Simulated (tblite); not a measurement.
Parent: `[CH:1]#[C:2][Si@H:3]([F:4])[C:5]#[C:6][CH3:7]`, C5H5FSi.

Structures optimised with GFN2-xTB, isolated species. One conformer each, not checked by frequencies here.

```tsv
coordinate of the parent	value
C1≡C2	1.201 Å
C2–Si3	1.848 Å
Si3–F4	1.616 Å
Si3–C5	1.840 Å
C5≡C6	1.205 Å
C6–C7	1.444 Å
C1–C2–Si3	179.4°
C2–Si3–F4	107.1°
C2–Si3–C5	109.1°
F4–Si3–C5	107.9°
Si3–C5–C6	179.2°
C5–C6–C7	179.7°
```

Q: How does the shared frame change in `[CH:1]#[C:2][Si@@:3]([F:4])([C:5]#[C:6][CH3:7])[CH:8]([Cl:9])[Cl:10]` with C2–Si3–C8–Cl9 -56°, C6H5Cl2FSi? Atoms pair as C1 = C1, C2 = C2, Si3 = Si3, F4 = F4, C5 = C5, C6 = C6, C7 = C7 (parent first).

A: 
```json
{"parent": "C1≡C2", "relative": "C1≡C2", "value in the relative": "1.202 Å", "change": "+0.001"}
{"parent": "C2–Si3", "relative": "C2–Si3", "value in the relative": "1.843 Å", "change": "-0.005"}
{"parent": "Si3–F4", "relative": "Si3–F4", "value in the relative": "1.614 Å", "change": "-0.002"}
{"parent": "Si3–C5", "relative": "Si3–C5", "value in the relative": "1.830 Å", "change": "-0.010"}
{"parent": "C5≡C6", "relative": "C5≡C6", "value in the relative": "1.206 Å", "change": "+0.001"}
{"parent": "C6–C7", "relative": "C6–C7", "value in the relative": "1.440 Å", "change": "-0.004"}
{"parent": "C1–C2–Si3", "relative": "C1–C2–Si3", "value in the relative": "178.9°", "change": "-0.5"}
{"parent": "C2–Si3–F4", "relative": "C2–Si3–F4", "value in the relative": "108.0°", "change": "+0.9"}
{"parent": "C2–Si3–C5", "relative": "C2–Si3–C5", "value in the relative": "114.9°", "change": "+5.8"}
{"parent": "F4–Si3–C5", "relative": "F4–Si3–C5", "value in the relative": "110.4°", "change": "+2.5"}
{"parent": "Si3–C5–C6", "relative": "Si3–C5–C6", "value in the relative": "178.8°", "change": "-0.4"}
{"parent": "C5–C6–C7", "relative": "C5–C6–C7", "value in the relative": "179.2°", "change": "-0.5"}
```

Of the parent's bonds, Si3–C5 changes most (-0.010 Å). Bonds of the relative outside the shared frame: Si3–C8 1.927, C8–Cl9 1.780, C8–Cl10 1.780 Å. Point group C1 → C1.

Q: How does the shared frame change in `[CH:1]#[C:2][Si@:3]([F:4])([C:5]#[C:6][CH3:7])[CH:8]([CH3:9])[CH3:10]` with C2–Si3–C8–C9 62°, C8H11FSi? Atoms pair as C1 = C1, C2 = C2, Si3 = Si3, F4 = F4, C5 = C5, C6 = C6, C7 = C7 (parent first).

A: 
```
   parent   relative  value in the relative  change
    C1≡C2      C1≡C2                1.201 Å   0.000
   C2–Si3     C2–Si3                1.850 Å  +0.002
   Si3–F4     Si3–F4                1.624 Å  +0.008
   Si3–C5     Si3–C5                1.842 Å  +0.002
    C5≡C6      C5≡C6                1.205 Å   0.000
    C6–C7      C6–C7                1.444 Å   0.000
C1–C2–Si3  C1–C2–Si3                 178.8°    -0.6
C2–Si3–F4  C2–Si3–F4                 106.9°    -0.2
C2–Si3–C5  C2–Si3–C5                 110.5°    +1.4
F4–Si3–C5  F4–Si3–C5                 107.8°    -0.1
Si3–C5–C6  Si3–C5–C6                 178.6°    -0.6
 C5–C6–C7   C5–C6–C7                 179.5°    -0.2
```

Of the parent's bonds, Si3–F4 changes most (+0.008 Å). Bonds of the relative outside the shared frame: Si3–C8 1.907, C8–C9 1.528, C8–C10 1.529 Å. Point group C1 → C1.

Q: How does the shared frame change in `[CH:1]#[C:2][Si@:3]([NH2:4])([F:5])[C:6]#[C:7][CH3:8]` with C2–Si3–N4–H -157° and 59°, C5H6FNSi? Atoms pair as C1 = C1, C2 = C2, Si3 = Si3, F4 = F5, C5 = C6, C6 = C7, C7 = C8 (parent first).

A: 
```
   parent   relative  value in the relative  change
    C1≡C2      C1≡C2                1.201 Å   0.000
   C2–Si3     C2–Si3                1.848 Å   0.000
   Si3–F4     Si3–F5                1.615 Å  -0.001
   Si3–C5     Si3–C6                1.847 Å  +0.007
    C5≡C6      C6≡C7                1.205 Å   0.000
    C6–C7      C7–C8                1.445 Å  +0.001
C1–C2–Si3  C1–C2–Si3                 178.8°    -0.6
C2–Si3–F4  C2–Si3–F5                 109.9°    +2.8
C2–Si3–C5  C2–Si3–C6                 109.6°    +0.5
F4–Si3–C5  F5–Si3–C6                 106.8°    -1.1
Si3–C5–C6  Si3–C6–C7                 179.3°    +0.1
 C5–C6–C7   C6–C7–C8                 179.6°    -0.1
```

Of the parent's bonds, Si3–C5 changes most (+0.007 Å). Bonds of the relative outside the shared frame: Si3–N4 1.716 Å. Point group C1 → C1.

Q: How does the shared frame change in `[CH:1]#[C:2][Si@@:3]([F:4])([C:5]#[C:6][CH3:7])[N:8]([SiH3:9])[SiH3:10]` with C2–Si3–N8–Si9 142°, C5H10FNSi3? Atoms pair as C1 = C1, C2 = C2, Si3 = Si3, F4 = F4, C5 = C5, C6 = C6, C7 = C7 (parent first).

A: 
| parent | relative | value in the relative | change |
| --- | --- | --- | --- |
| C1≡C2 | C1≡C2 | 1.201 Å | 0.000 |
| C2–Si3 | C2–Si3 | 1.847 Å | -0.001 |
| Si3–F4 | Si3–F4 | 1.617 Å | +0.001 |
| Si3–C5 | Si3–C5 | 1.842 Å | +0.002 |
| C5≡C6 | C5≡C6 | 1.205 Å | 0.000 |
| C6–C7 | C6–C7 | 1.444 Å | 0.000 |
| C1–C2–Si3 | C1–C2–Si3 | 179.0° | -0.4 |
| C2–Si3–F4 | C2–Si3–F4 | 106.0° | -1.1 |
| C2–Si3–C5 | C2–Si3–C5 | 112.3° | +3.2 |
| F4–Si3–C5 | F4–Si3–C5 | 106.8° | -1.1 |
| Si3–C5–C6 | Si3–C5–C6 | 177.6° | -1.6 |
| C5–C6–C7 | C5–C6–C7 | 179.4° | -0.3 |

No shared bond changes by more than 0.004 Å. Bonds of the relative outside the shared frame: Si3–N8 1.737, N8–Si9 1.749, N8–Si10 1.743 Å. Point group C1 → C1.

Q: How does the shared frame change in `[CH:1]#[C:2][Si:3]([F:4])([C:5]#[CH:6])[C:7]#[C:8][CH3:9]`, C7H5FSi? Atoms pair as C1 = C6, C2 = C5, Si3 = Si3, F4 = F4, C5 = C7, C6 = C8, C7 = C9 (parent first).

A: 
```tsv
parent	relative	value in the relative	change
C1≡C2	C6≡C5	1.201 Å	0.000
C2–Si3	C5–Si3	1.848 Å	0.000
Si3–F4	Si3–F4	1.617 Å	+0.001
Si3–C5	Si3–C7	1.839 Å	-0.001
C5≡C6	C7≡C8	1.204 Å	-0.001
C6–C7	C8–C9	1.443 Å	-0.001
C1–C2–Si3	C6–C5–Si3	179.0°	-0.4
C2–Si3–F4	C5–Si3–F4	107.6°	+0.5
C2–Si3–C5	C5–Si3–C7	111.3°	+2.2
F4–Si3–C5	F4–Si3–C7	108.3°	+0.4
Si3–C5–C6	Si3–C7–C8	179.2°	0.0
C5–C6–C7	C7–C8–C9	179.8°	+0.1
```

No shared bond changes by more than 0.004 Å. Bonds of the relative outside the shared frame: C1≡C2 1.201, C2–Si3 1.848 Å.

These are computed values.

Time and hardware: 6 timed runs behind this (GFN2-xTB geometry optimisation; inputs of 12 to 21 atoms) took 0.27 to 2.1 s of wall time each (median 0.49 s), on one thread of Arm Neoverse N1 or Arm Neoverse V2. The hosts were shared, so the times are rough.
